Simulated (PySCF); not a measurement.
Si(Me)2(OH)(SH) (C2H8OSSi), SMILES S[Si](C)(C)O. Atoms are numbered in the order given.

```xyz
13

C     -1.5619    -1.2366    -0.2965
Si    -0.0571    -0.2676     0.2338
C      1.5171    -1.2814     0.1502
O     -0.3944     0.2481     1.7905
S      0.3137     1.4268    -1.0726
H     -2.4655    -0.6078    -0.2665
H     -1.7230    -2.0923     0.3796
H     -1.4396    -1.6185    -1.3217
H      1.4397    -2.1547     0.8182
H      2.3960    -0.6928     0.4587
H      1.6967    -1.6464    -0.8739
H      0.2197     0.8918     2.1639
H     -0.9195     1.9619    -0.9152
```

The structure is a stationary point at B3LYP-D3(BJ)/def2-SVP. The values are those of a single conformer.

These are r2SCAN/def2-TZVP in PySCF values and carry that method's errors.

ESP charges are fitted to the potential on shells at 1.4 to 2.0 van der Waals radii. Atomic charges (e):

```tsv
atom	meta-Löwdin	Löwdin	ESP fit	IAO
C1	-0.63	?	-0.84	-0.76
Si2	1.10	?	0.86	1.24
C3	-0.63	?	-0.55	-0.77
O4	-0.76	-0.12	-0.66	-0.80
S5	-0.36	?	-0.43	-0.37
H6	0.14	0.13	0.22	0.16
H7	0.14	0.13	0.24	0.16
H8	0.14	0.13	0.19	0.16
H9	0.14	0.13	0.13	0.16
H10	0.13	0.13	0.14	0.16
H11	0.14	0.13	0.15	0.17
H12	0.35	0.18	0.37	0.37
H13	0.11	0.05	0.19	0.11
```

Q: What belongs in the gaps? (Estimate from the structure and the level; the computed values follow.)

A: 
- C1, Löwdin: -0.43
- Si2, Löwdin: -0.14
- C3, Löwdin: -0.45
- S5, Löwdin: 0.11

Computed Mayer and Wiberg (Löwdin basis) orders of the bonds:
| bond | Mayer | Wiberg |
|---|---|---|
| C1–Si2 | 0.99 | 1.19 |
| Si2–C3 | 0.97 | 1.19 |
| Si2–O4 | 1.19 | 1.62 |
| Si2–S5 | 1.12 | 1.53 |
| C1–H6 | 0.95 | 0.90 |
| C1–H7 | 0.94 | 0.89 |
| C1–H8 | 0.95 | 0.90 |
| C3–H9 | 0.95 | 0.90 |
| C3–H10 | 0.95 | 0.90 |
| C3–H11 | 0.94 | 0.90 |
| O4–H12 | 0.88 | 1.02 |
| S5–H13 | 0.94 | 1.02 |
